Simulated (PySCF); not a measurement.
## Spectroscopy problems

PySCF calculation with GFN2-xTB structure and GIAO PBE0/pcSseg-1 shieldings; no relativistic terms, a single conformation, equivalent nuclei averaged, no solvent.

Shifts are taken against calculated references (same method and geometry level): TMS for $^{1}$H (31.72 ppm), $^{13}$C (186.93 ppm). Splittings of carbon signals by F and P are missing where no couplings were computed. Where no couplings were computed, multiplicities follow the n + 1 count of equivalent neighbours, and m marks all less simple cases (inequivalent or close neighbours, rings, F or P nearby). Shifts are as computed. Against solution values, carbons near 30 ppm lie about +3 ppm off and those near 130 ppm about +5 ppm. Of 1211 compounds with measured shifts, 218 miss one by over three times the rms of a fit or turn the order of signals round; such compounds aren't used in these exercises.

Problem. C$_{8}$H$_{11}$NO. $^{1}$H NMR (400 MHz, computed): δ 8.22 (d, 2H), 7.13 (d, 2H), 2.36 (t, 2H), 1.45 (m, 2H), 1.14 (t, 3H). $^{13}$C{$^{1}$H} NMR (computed): δ 144.0, 141.1, 132.2, 42.7, 34.2, 17.6. Identify the compound.

Solution. SMILES CCCc1cc[n+]([O-])cc1. Rings plus π bonds: 4 (1 ring in the answer). 6 carbon signals for 8 carbons: some carbons are equivalent by symmetry or fast rotation. Carbon types of the structure: 1 × C, 4 × CH, 2 × CH2, 1 × CH3, which accounts for all hydrogens. δC 144.0: aromatic CH next to a ring nitrogen; the adjacent pyridine-type nitrogen withdraws density from it. δC 141.1: substituted aromatic carbon. δC 132.2: aromatic CH; the aromatic region. δC 42.7: sp3 CH2 on an aromatic ring; a saturated carbon with 2 carbon neighbours and no heteroatom attached.

This is the structure that produced the data.

Problem. C$_{4}$H$_{6}$F$_{4}$O$_{2}$. $^{1}$H NMR (500 MHz, computed): δ 3.73 (s, 6H). $^{13}$C{$^{1}$H} NMR (computed): δ 128.1, 121.2, 53.4. Identify the compound.

Solution. `COC(F)(OC)C(F)(F)F`. Rings plus π bonds: 0. 3 carbon signals for 4 carbons: some carbons are equivalent by symmetry or fast rotation. Carbon types of the structure: 2 × C, 2 × CH3, which accounts for all hydrogens. δC 128.1: CF3 carbon; 3 electronegative neighbours deshield it. δC 121.2: sp3 carbon bearing two oxygens; 3 electronegative neighbours deshield it. δC 53.4: methyl carbon bonded to O; deshielded by the electronegative neighbour. δH 3.73: hydrogen on a methyl carbon bonded to O; its carbon carries O, hence the downfield position.

The shifts were computed for this structure.

Problem. C$_{6}$H$_{5}$FSi. $^{1}$H NMR (400 MHz, computed): δ 7.04 (m, 1H), 5.63 (m, 1H), 4.66 (m, 2H), 3.21 (s, 1H). $^{13}$C{$^{1}$H} NMR (computed): δ 194.8 (C), 158.3 (CH), 124.5 (C), 120.5 (CH), 96.9 (CH), 80.8 (C). Identify the compound.

Solution. `InChI=1S/C6H5FSi/c1-2-5-3-4-8-6(5)7/h1,3-4H,8H2`. The formula gives 5 degrees of unsaturation (1 ring in the answer). 6 carbon signals for 6 carbons: no two carbons are equivalent. Carbon types of the structure: 3 × C, 3 × CH, leaving 2 H on heteroatoms. δC 194.8, 124.5: fully substituted alkene carbon. δC 158.3, 120.5: alkene CH; an sp2 carbon of a C=C bond. δC 96.9: terminal alkyne carbon; sp carbons lie upfield of alkene carbons because the cylindrical π system leaves one tensor component strongly shielded. δC 80.8: alkyne carbon; sp carbons lie upfield of alkene carbons because the cylindrical π system leaves one tensor component strongly shielded.

This is the structure that produced the data.

Timing: 3 timed runs behind this (PBE0/pcSseg-1 NMR shielding; inputs of 13 to 21 atoms) took 22 to 92 s of wall time each, on one thread of various AMD EPYC, Arm Neoverse and Intel Xeon processors. The hosts were shared with other jobs, which can slow a run.
